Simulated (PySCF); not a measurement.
Compounds:

A. SMILES [SiH3]N([SiH3])[SiH2]C(Cl)Cl
B. SMILES C([SiH2]COC)=O
C. `CC(=O)C[SiH2]O`

Spectrum 1. 1H NMR (300 MHz, computed): δ 5.00 (t, 2H), 3.23 (br s, 1H), 2.32 (s, 3H), 2.28 (t, 2H). 13C{1H} NMR (computed): δ 216.6 (C), 36.6 (CH2), 35.0 (CH3).

Spectrum 2. 1H NMR (300 MHz, computed): δ 5.50 (t, 1H), 4.96 (s, 6H), 4.87 (d, 2H). 13C{1H} NMR (computed): δ 75.9 (CH).

Spectrum 3. 1H NMR (300 MHz, computed): δ 12.38 (t, 1H), 4.43 (m, 2H), 3.48 (t, 2H), 3.47 (s, 3H). 13C{1H} NMR (computed): δ 247.0 (CH), 65.5 (CH3), 62.2 (CH2).

Computed data (PySCF): geometry: GFN2-xTB, NMR shieldings at PBE0/pcSseg-1/GIAO. One conformer, non-relativistic Hamiltonian, no solvent model, equivalent nuclei averaged.

Chemical shifts δ = σref − σ; 1H (σref 31.72) and 13C (σref 186.93) vs TMS, all at this level. Where no couplings were computed, multiplicities follow the n + 1 count of equivalent neighbours, and m marks all less simple cases (inequivalent or close neighbours, rings, F or P nearby). Shifts are as computed. Against solution values, carbons near 30 ppm lie about +3 ppm off and those near 130 ppm about +5 ppm; carbons on Cl a further +6 ppm. Of 1309 compounds with measured shifts, 239 miss one by over three times the rms of a fit or turn the order of signals round; such compounds aren't used in these exercises. Carbons bonded to Cl come out too deshielded. OH and NH positions are gas-phase values without hydrogen bonding to other molecules.

**Question.** Match each spectrum to its structure.

**Answer.** 1–C, 2–A, 3–B.

- Spectrum 1 (C): 3 13C signals; δC 216.6 is a ketone carbonyl carbon; δC 36.6 is an sp3 CH2 bonded to Si, α to a carbonyl.
- Spectrum 2 (A): a single 13C signal, at 75.9 ppm (sp3 CH bonded to 2 Cl and Si); δH 5.50 is the hydrogen on an sp3 CH bonded to 2 Cl and Si; δH 4.96 is the hydrogen on a silicon bonded to N.
- Spectrum 3 (B): 3 13C signals; δC 65.5 is a methyl carbon bonded to O; δC 62.2 is an sp3 CH2 bonded to O and Si.

Time and hardware: 3 timed runs behind this (PBE0/pcSseg-1 NMR shielding; inputs of 14 to 16 atoms) needed 30 to 68 s of wall time each, on one thread of Arm Neoverse N1. The hosts were shared, so the times are rough.
